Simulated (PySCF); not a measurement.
C2H9FSi2, SMILES C[Si@@H](F)C[SiH3]. Atoms are numbered in the order given.

```xyz
14

C     -2.2966    -0.8312     0.9225
Si    -0.8319    -0.5093    -0.1933
F     -1.0909     0.9112    -0.9751
C      0.7814    -0.3458     0.7450
Si     2.1291     0.6285    -0.1589
H     -2.1703    -1.7846     1.4627
H     -3.2341    -0.8887     0.3463
H     -2.4021    -0.0281     1.6702
H     -0.7094    -1.5542    -1.2435
H      0.5985     0.1390     1.7211
H      1.1636    -1.3610     0.9594
H      3.4333     0.4843     0.5483
H      1.7794     2.0722    -0.2153
H      2.2905     0.1140    -1.5474
```

Geometry: TPSSh-D3(BJ)/def2-SVP. The structure was generated by enumeration; whether it is a known compound was not checked. Other conformers were not sampled.

Two levels are set side by side: PBE/pcSseg-1 (PySCF) and KT2/pcSseg-1 (PySCF). GIAO shifts against CFCl3 (¹⁹F), TMS (²⁹Si), TMS (¹H), TMS (¹³C) at the same level; non-relativistic, no solvent, atoms listed together averaged. Differences are taken from unrounded values.

```
quantity                         KT2     PBE  PBE minus KT2
----------------------------  ------  ------  -------------
δ(¹³C) of C1 (ppm)               4.0     4.0           -0.1
δ(²⁹Si) of Si2 (ppm)            30.7    30.5           -0.2
δ(¹⁹F) of F3 (ppm)            -230.3  -222.6            7.6
δ(¹³C) of C4 (ppm)              -2.1    -2.1            0.0
δ(²⁹Si) of Si5 (ppm)           -74.0   -75.2           -1.3
δ(¹H) of H9 (ppm)               5.55    5.59           0.04
δ(¹H) of H12, H13, H14 (ppm)    4.28    4.32           0.04
```

Rough cost on one machine, each run with all the roots and properties that it gave: KT2 against PBE within a factor of 2.
